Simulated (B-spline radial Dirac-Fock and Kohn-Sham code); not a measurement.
Method: Dirac-Fock (average of configuration) total-energy differences with a finite nucleus, the Breit interaction including its frequency dependence, and self-energy and vacuum-polarisation corrections. Computed with a radial B-spline solver. Correlation and solid-state effects are left out.

**Question.** An atom or ion in its tabulated ground configuration has these computed binding energies (the last is its least bound level). Which is it?

```tsv
level	binding energy (eV)
1s	27685.5
2s	6389.1
2p	6144.3
```

**Answer.** Pd⁴⁰⁺: Z = 46 with 6 electrons, [He] 2s2 2p2. The hydrogen-like estimate √(E/Ry) = 45.1 for the K level lies 0.9 below Z (screening lowers it, relativity raises it); the outermost level, at 6144.3 eV, points to the charge.

**Question.** Identify the element and charge state from the binding energies below (tabulated ground configuration; the least bound level is included).

```tsv
level	binding energy (eV)
K	85112.7
L1	16865.1
M1	5517.3
M3	4792.7
N1	2503.6
N3	2234.4
N4,5	2033.4
```

**Answer.** Hg⁴²⁺: Z = 80 with 38 electrons, [Kr] 4d2. The hydrogen-like estimate √(E/Ry) = 79.1 for the K level lies 0.9 below Z (screening lowers it, relativity raises it); the outermost level, at 2033.4 eV, points to the charge.

**Question.** Identify the element and charge state from the binding energies below (tabulated ground configuration; the least bound level is included).

```
level  binding energy (eV)
3p3/2               4831.2
3d3/2               4252.8
3d5/2               4076.4
   4s               1956.7
   5s                794.7
5p3/2                658.0
   5d                549.0
```

**Answer.** U²²⁺: Z = 92 with 70 electrons, [Xe] 4f14 5d2.
